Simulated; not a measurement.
Ge IV, 29 electrons, occupied as [Ar] 3d10 4s1.

Calculated with a radial shooting solver on a logarithmic mesh with Libxc functionals: non-relativistic Kohn-Sham, PBE, spin-polarised, spherical densities, point nucleus; open shells are filled with parallel spins first.

Energy parts (hartree):
total: -2074.54562
kinetic: 2073.26500
electron-nucleus: -4928.68974
Hartree: 858.69735
exchange-correlation: -77.81823

Orbitals (lengths in bohr, moments of r in powers of bohr; r(90%) holds 90 % of the orbital's charge):
orbital  occ.  eigenvalue (hartree)  r(90%)      <r>     <r^2>       <r^4>
1s up       1             -398.2718  0.0852  0.04785  0.003068  0.00002393
1s down     1             -398.2689  0.0852  0.04786  0.003068  0.00002393
2s up       1             -50.37993   0.330   0.2138   0.05386    0.005007
2s down     1             -50.37873   0.330   0.2139   0.05386    0.005007
2p up       3             -44.98996   0.302   0.1853   0.04198    0.003532
2p down     3             -44.98842   0.302   0.1853   0.04199    0.003532
3s up       1              -7.23193   0.949   0.6350    0.4650      0.3485
3s down     1              -7.22732   0.948   0.6345    0.4641      0.3465
3p up       3              -5.44664    1.00   0.6515    0.4992      0.4319
3p down     3              -5.44105   0.999   0.6506    0.4975      0.4277
3d up       5              -2.34655    1.22   0.7240    0.6649       1.034
3d down     5              -2.33649    1.21   0.7189    0.6536      0.9893
4s up       1              -1.48942    2.74    1.872     3.960       23.75
4s down     0              -1.43094    2.72    1.863     3.923       23.32

The highest occupied level is 4s up at -40.529 eV. The density falls to 0.001 e/bohr^3 at r = 3.06 bohr. The electron density at the nucleus is 2.249e+04 e/bohr^3. Summed over all electrons, <r^2> = 14.84 bohr^2, which gives a Langevin (diamagnetic) susceptibility term of -11.8 x 10^-6 cm^3/mol. Spin moment in Bohr magnetons: 1. Virial ratio -V/T = 2.00062. The spin density at the nucleus is 16.56 e/bohr^3 (1s 0.10, 2s 0.06, 3s -0.13, 4s 16.52), a Fermi contact field of 868 T.

Time and hardware: the run behind this needed 0.15 s of wall time on one thread (processor not recorded).
